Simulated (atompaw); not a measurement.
Pseudopotential generation for lutetium (Lu): PAW (atompaw), PBE, scalar-relativistic.

| Item | Value |
| --- | --- |
| Element | lutetium |
| Generator | atompaw 4.2.0.5 |
| Type | PAW |
| Functional | PBE |
| Relativity | scalar-relativistic |
| Frozen core | [Kr] 4d10 |
| Valence charge | 25 |
| Reference configuration | 4f14 5s2 5p6 5d1 6s2 6p0 |
| Partial waves | 5s (bound); 6s (bound); 5p (bound); 6p (bound, empty); 5d (bound); 5d channel at 0.9 Ry; 4f (bound); 4f channel at 1.8 Ry |
| Local potential | vpsmatchnc scheme with l = 4 at 0 Ry, radius 1.95 bohr |
| Core correction | smooth core density matched at 1.55 bohr |
| Augmentation charge | sinc compensation charge, radius 2.25 bohr; PAW radius 2.65 bohr; waves and projectors: bloechl |

All-electron outer shells of the reference configuration (PBE, scalar-relativistic, ld1.x):

```json
{"shell": "4p", "level (eV)": "-358.18", "outermost node (bohr)": "0.25", "outermost maximum (bohr)": "0.47"}
{"shell": "4d", "level (eV)": "-191.92", "outermost node (bohr)": "0.23", "outermost maximum (bohr)": "0.48"}
{"shell": "5s", "level (eV)": "-61.06", "outermost node (bohr)": "0.57", "outermost maximum (bohr)": "1.04"}
{"shell": "5p", "level (eV)": "-31.66", "outermost node (bohr)": "0.61", "outermost maximum (bohr)": "1.19"}
{"shell": "4f", "level (eV)": "-9.62", "outermost node (bohr)": "–", "outermost maximum (bohr)": "0.47"}
{"shell": "6s", "level (eV)": "-4.66", "outermost node (bohr)": "1.41", "outermost maximum (bohr)": "3.08"}
{"shell": "5d", "level (eV)": "-1.75", "outermost node (bohr)": "0.68", "outermost maximum (bohr)": "1.84"}
{"shell": "6p", "level (eV)": "-1.34", "outermost node (bohr)": "1.73", "outermost maximum (bohr)": "4.26"}
```

**Question.** Estimate the cutoffs (Ry, on a coarse ladder) from which the occupation-weighted sum of valence levels, in a spherical-Bessel basis at the reference potential, stays within 10 and 1 mRy of its value at 400 Ry.

**Answer.** 90 Ry and 110 Ry.

**Question.** What does a ghost test show?

**Answer.** No extra level below or beside the all-electron valence levels (s, p, d, f tested). The logarithmic derivative shows an extra or strongly shifted pseudo pole above the reference energy (s near 0.70 Ry).

**Question.** Is the overlap operator S = 1 + Σ q|β⟩⟨β| positive definite (Bessel basis up to 400 Ry)?

**Answer.** Yes: its lowest eigenvalue is 0.07 (s channel).

Timing: the atompaw run behind this needed 7.9 s on one thread (processor not recorded).
